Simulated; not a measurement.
Reactions of BBr2H2N, SMILES `NB(Br)Br`.

Program: an electronic-structure code. Geometries: PBE0-D4/def2-TZVP. ΔE: electronic, gas phase. CCSD(T)/CBS adds triple-zeta CCSD(T) − MP2 to the extrapolated MP2 energy (def2 sets, frozen cores). This one scheme is used for every species, atoms too. Functionals use def2-TZVPP. No spin–orbit coupling; open shells (•) take unrestricted orbitals. Spin–orbit coupling would lower the free atoms: a little for B; clearly for Br. For Br outer-core shells are correlated without core-valence functions, so the limit isn't a true one: a few kJ/mol of doubt a bond, and 10 to 20 or more in all where bonds break to atoms. Scalar relativity is left out up to krypton. Each species was taken in one conformer, which may not be the lowest.

| reaction | ωB97M-V (eV) | r2SCAN-D4 (eV) | CCSD(T)/CBS(def2) (eV) |
| --- | --- | --- | --- |
| `NB(Br)Br` + CH₃OH → `COB(N)Br` + HBr | -0.54 | -0.53 | -0.49 |
| `NB(Br)Br` → B• + 2 Br• + 2 H• + N• | 21.62 | 21.77 | 21.62 |
| `NB(Br)Br` + HCl → `NB(Cl)Br` + HBr | -0.10 | -0.11 | -0.06 |
| `NB(Br)Br` + H₂ → `BrBBr` + NH₃ | 1.14 | 1.15 | 1.08 |
| `NB(Br)Br` + HCl → `ClB(Br)Br` + NH₃ | 0.57 | 0.52 | 0.54 |
| `NB(Br)Br` + `O[SiH3]` → `NB(Br)O[SiH3]` + HBr | -0.57 | -0.55 | -0.52 |
| `NB(Br)Br` + H–F → `NB(F)Br` + HBr | -0.66 | -0.66 | -0.53 |
| `NB(Br)Br` + NH₃ → `NB(N)Br` + HBr | -0.24 | -0.20 | -0.17 |
| `NB(Br)Br` + H₂O → `OB(Br)Br` + NH₃ | -0.04 | -0.07 | -0.01 |
| `NB(Br)Br` + HBr → `BrB(Br)Br` + NH₃ | 0.70 | 0.64 | 0.60 |

Largest T1 diagnostic: 0.014, for B•.

Wall-clock times of runs on species here (2 to 10 atoms): PBE0-D4/def2-TZVPP single point (18 runs), 0.05 to 4.9 s each; PBE0-D4/def2-TZVP vibrational analysis (17 runs), 0.15 s to 3.4 min each. They ran on 2 to 4 threads of various AMD EPYC, Arm Neoverse and Intel Xeon processors (where recorded). Some hosts were shared, so the times are rough. The program was a development build.
